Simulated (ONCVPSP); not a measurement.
## tantalum: ONCV pseudisation with LDA (Perdew-Wang 92), scalar-relativistic reference atom.

ONCVPSP 4.0.1 input, shortened (lines: element, Z, core and valence counts, functional; n l f; lmax; l rc ep ncon nbas qcut; lloc lpopt rc5 dvloc0; l nproj debl; icmod fcfact rcfact), LDA (Perdew-Wang 92), scalar-relativistic:

```
  Ta 73.00   11    3  -001012      upf
    1    0    2.00
    2    0    2.00
    2    1    6.00
    3    0    2.00
    3    1    6.00
    3    2   10.00
    4    0    2.00
    4    1    6.00
    4    2   10.00
    4    3   14.00
    5    0    2.00
    5    1    6.00
    5    2    3.50
    6    0    1.50
    2
    0    2.20    0.00    4    7    3.40
    1    1.65    0.00    3    6   10.20
    2    2.95    0.00    3    7    5.50
    4    5    1.35    0.00
    0    2    1.30
    1    2    2.70
    2    3    1.10
    1    0.15    0.00
```

(1) Is a potential produced?

## Answers

(1) No. ONCVPSP 4.0.1 stopped with "optimize: ERROR ps0norm > uunorm, code will stop": the continuity conditions at rc already need more norm inside rc than the all-electron wave has, so norm conservation cannot be met. It happened in the s channel.

Time and hardware: the ONCVPSP run behind this lasted 0.47 s of wall time on one thread (processor not recorded).
